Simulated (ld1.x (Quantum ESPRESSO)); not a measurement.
# mercury: ultrasoft pseudisation with LDA (PZ), fully relativistic reference atom.

* Element: Hg
* Generator: ld1.x (Quantum ESPRESSO) 7.5
* Type: ultrasoft
* Functional: LDA (PZ)
* Relativity: fully relativistic
* Frozen core: [Xe]
* Valence charge: 26
* Reference configuration: 4f14 5d9 6s0 6p0 (charge +3)
* Partial waves: 6s (bound, empty): rcut 1.40, rcutus 1.85 bohr; 6s channel at -0.65 Ry: rcut 1.40, rcutus 1.85 bohr; 6p (bound, empty): rcut 2.10, rcutus 2.30 bohr; 6p channel at 3.4 Ry: rcut 2.10, rcutus 2.30 bohr; 5d (bound): rcut 1.15, rcutus 1.50 bohr; 5d channel at 1.7 Ry: rcut 1.15, rcutus 1.50 bohr; 4f (bound): rcut 0.70, rcutus 0.90 bohr; 4f channel at -6.55 Ry: rcut 0.70, rcutus 0.90 bohr
* Local potential: all-electron potential smoothed inside 1.50 bohr (lloc = -1)
* Core correction: Bessel-smoothed model core inside 0.40 bohr
* Augmentation charge: PSQ, inside the norm-conserving radii

Open shells are filled in proportion to 2j + 1 (rel_dist='average').

(1) Is a potential produced?

## Answers

(1) No. ld1.x (Quantum ESPRESSO) 7.5 stopped with "compute_chi: chi too large beyond r_c": the function χ = (ε − T − V_loc)φ does not vanish beyond the cutoff radius.

Timing: the calculation behind this lasted 0.18 s of wall time on one thread (processor not recorded).
